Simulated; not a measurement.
All-electron atom: Og I in [Rn] 5f14 6d10 7s2 7p4 6f2 (a chosen configuration; the ground configuration is not known). Method: scalar-relativistic Kohn-Sham, PBE, spin-unpolarised, spherical densities, finite nucleus; Fermi nuclear charge, rms radius 6.14 fm (estimated from 0.836 A^(1/3) + 0.57 fm); computed with a radial shooting solver on a logarithmic mesh with Libxc functionals.

Local quantities along the radius. ELF = 1/(1 + alpha^2) is the electron localisation function; alpha = (tau - tau_W)/tau_unif compares the Pauli kinetic energy density with that of the uniform gas; -r V(r) is the screened charge that the Kohn-Sham potential presents (atomic units). tau is taken from the large components.

r (bohr)	ELF	alpha	-r V(r)
0.0004264	1.000	0.008186	117.6
0.0006111	1.000	0.01085	117.4
0.000869	1.000	0.01494	117.2
0.001246	1.000	0.02191	116.8
0.001785	0.999	0.03460	116.2
0.002559	0.996	0.06033	115.4
0.003638	0.986	0.1176	114.4
0.005215	0.932	0.2694	113.0
0.007475	0.686	0.6763	111.1
0.01071	0.360	1.334	108.5
0.01523	0.414	1.190	105.2
0.02184	0.701	0.6526	100.9
0.0313	0.727	0.6133	95.34
0.0445	0.408	1.205	88.59
0.06379	0.481	1.039	80.33
0.09143	0.685	0.6777	70.72
0.131	0.357	1.343	59.94
0.1863	0.627	0.7706	48.99
0.2671	0.538	0.9268	38.02
0.3828	0.417	1.182	27.96
0.5487	0.615	0.7911	19.11
0.7802	0.434	1.142	12.34
1.118	0.564	0.8798	7.582
1.603	0.463	1.076	4.543
2.297	0.479	1.044	2.865
3.267	0.285	1.586	1.933
4.682	0.009	10.38	1.353
6.711	0.008	11.50	1.077
9.543	0.014	8.357	0.9083
13.68	0.011	9.522	0.7326
19.61	0.002	24.28	0.4307
28.1	0.000	155.3	0.2021

On this mesh the ELF has minima near r = 0.013, 0.053, 0.13, 0.32, 0.78 bohr, which separate the shells, and maxima near 0.026 (0.76), 0.091 (0.69), 0.22 (0.69), 0.46 (0.63), 1.1 (0.56), 2.3 (0.48).

Time and hardware: the calculation behind this took 0.27 s of wall time on one thread (processor not recorded).
